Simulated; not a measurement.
Consider the substitution at a C–S bond: `COBCS` + NH₃ → `COBCN` + H₂S.

Computed with an electronic-structure code on PBE0-D4/def2-TZVP structures; ΔE is electronic, products minus reactants. CCSD(T)/CBS adds triple-zeta CCSD(T) − MP2 to the extrapolated MP2 energy (def2 sets, frozen cores). This one scheme is used for every species. Functionals use def2-TZVPP. One conformer a species, not always the lowest.

Question: Is it downhill or uphill in electronic energy at CCSD(T)/CBS, and by how much? (Best estimate.)

Answer: The calculation gave: Uphill: ΔE = +0.44 eV.

Question: What do these levels give: PBE-D4, ωB97X-V, CCSD/def2-TZVPP, CCSD(T)/def2-TZVPP, HF/def2-QZVPP, MP2/def2-QZVPP? (An estimate is asked.)

Answer: Computed: PBE-D4 0.46, ωB97X-V 0.37, CCSD/def2-TZVPP 0.38, CCSD(T)/def2-TZVPP 0.41, HF/def2-QZVPP 0.29, MP2/def2-QZVPP 0.49 eV.

Largest T1 diagnostic among the species: 0.013.

In def2-TZVPP, CCSD(T) changes the Hartree–Fock value by +0.12 eV (the triples alone add +0.03 eV) and MP2 changes it by +0.18 eV. The D4 term adds +0.04 eV with B3LYP and +0.02 eV with PBE0; it sums over pairs of atoms, weighted by their polarisabilities, and B3LYP, whose exchange is more repulsive, gets the larger term.

B3LYP here is the variant with VWN-RPA as its local correlation; programs differ in this.

Wall-clock times of runs on species here (3 to 13 atoms): PBE0-D4/def2-TZVPP single point (4 runs), 0.25 to 2.6 s each; CCSD(T)/def2-TZVPP single point (4 runs), 0.3 s to 3.5 min each. They ran on 2 to 4 threads of various AMD EPYC, Arm Neoverse and Intel Xeon processors (where recorded). Some hosts were shared, and the program was a development build.
